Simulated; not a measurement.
Values are calculated unless marked as measured or tabulated.
At2+, 83 electrons, occupied as [Hg] 6p3. Level of theory: scalar-relativistic Kohn-Sham, PBE, spin-polarised, spherical densities, finite nucleus; open shells are filled with parallel spins first (spin-orbit coupling, left out, can overturn this in heavy ions); Fermi nuclear charge, rms radius 5.5391 fm; hard spherical wall at 6 bohr (a radial shooting solver on a logarithmic mesh with Libxc functionals).

Local quantities along the radius. ELF = 1/(1 + alpha^2) is the electron localisation function; alpha = (tau - tau_W)/tau_unif compares the Pauli kinetic energy density with that of the uniform gas (summed over spins). tau is taken from the large components.

r (bohr)	ELF	alpha
0.001061	0.999	0.02249
0.001236	0.999	0.02380
0.001427	0.999	0.02533
0.001648	0.999	0.02722
0.001903	0.999	0.02957
0.002216	0.999	0.03270
0.002559	0.999	0.03648
0.002955	0.998	0.04135
0.00344	0.998	0.04810
0.003973	0.997	0.05664
0.004588	0.995	0.06820
0.005342	0.993	0.08523
0.006169	0.988	0.1083
0.007124	0.980	0.1417
0.008228	0.965	0.1912
0.009578	0.931	0.2712
0.01106	0.869	0.3878
0.01278	0.760	0.5619
0.01487	0.598	0.8206
0.01718	0.447	1.112
0.01984	0.354	1.351
0.02309	0.338	1.399
0.02667	0.400	1.224
0.0308	0.519	0.9626
0.03557	0.644	0.7438
0.04141	0.726	0.6140
0.04782	0.740	0.5929
0.05523	0.682	0.6823
0.0643	0.541	0.9218
0.07426	0.397	1.232
0.08576	0.350	1.361
0.09983	0.441	1.126
0.1153	0.596	0.8226
0.1332	0.699	0.6564
0.1538	0.694	0.6642
0.179	0.542	0.9184
0.2068	0.341	1.391
0.2388	0.304	1.513
0.278	0.481	1.038
0.321	0.663	0.7127
0.3707	0.718	0.6262
0.4316	0.651	0.7325
0.4985	0.479	1.043
0.5757	0.328	1.432
0.6648	0.353	1.355
0.774	0.540	0.9222
0.8938	0.659	0.7201
1.032	0.643	0.7446
1.202	0.531	0.9399
1.388	0.417	1.182
1.603	0.391	1.247
1.866	0.492	1.016
2.155	0.639	0.7509
2.489	0.726	0.6142
2.874	0.719	0.6255
3.346	0.600	0.8161
3.864	0.377	1.284
4.463	0.141	2.463
5.195	0.019	7.111

On this mesh the ELF has minima near r = 0.023, 0.086, 0.24, 0.58, 1.6 bohr, which separate the shells, and maxima near 0.048 (0.74), 0.13 (0.70), 0.37 (0.72), 0.89 (0.66), 2.5 (0.73).

The run behind this took 0.39 s on one thread (processor not recorded).
